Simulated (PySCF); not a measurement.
**Electron correlation in Ds⁶⁵⁺ (darmstadtium, charge +65)**

Starting occupation: [Kr] 4d9, 4d3/2 with m_j = -1/2, +1/2, +3/2, 4d5/2 with m_j = -5/2, -3/2, -1/2, +1/2, +3/2, +5/2. Calculation: PySCF 2.14, in an uncontracted even-tempered set (15 s from 12 bohr⁻², ratio 2.8; 14 p from 16 bohr⁻², ratio 2.8; 9 d from 16 bohr⁻², ratio 2.8; 3 f from 67 bohr⁻², ratio 3); X2C-1e with screened-nucleus spin-orbit coupling, Gaussian nucleus. Frozen: [Ar] 3d10; 17 electrons correlated; the 86 highest virtual spinors left out.

MP2 pair energies summed by pair of shells (mhartree):

```csv
pair,energy,share (%)
4d3/2-4d5/2,-65.93,19.8
4d5/2-4d5/2,-59.19,17.8
4d5/2-4p3/2,-36.95,11.1
4d5/2-4p1/2,-30.15,9.1
4d3/2-4p3/2,-21.27,6.4
4d5/2-4s1/2,-20.98,6.3
4d3/2-4p1/2,-17.24,5.2
4p1/2-4p3/2,-15.57,4.7
4d3/2-4d3/2,-14.99,4.5
4p3/2-4p3/2,-12.43,3.7
4p3/2-4s1/2,-11.25,3.4
4d3/2-4s1/2,-10.82,3.3
4p1/2-4s1/2,-7.49,2.3
4p1/2-4p1/2,-4.97,1.5
4s1/2-4s1/2,-3.53,1.1
```

Total MP2 correlation energy: -332.76 mhartree.

At this charge the one-electron X2C treatment keeps the bare 1/r₁₂, with no two-electron picture change or Breit term. The effect here is smaller than on the frozen 1s shell.

Cost: the PySCF run behind this needed 0.92 s (wall time) on one thread of AMD EPYC 7R43. The host was shared with other jobs, which can slow a run. Work shared with other runs, such as the integrals, isn't counted.
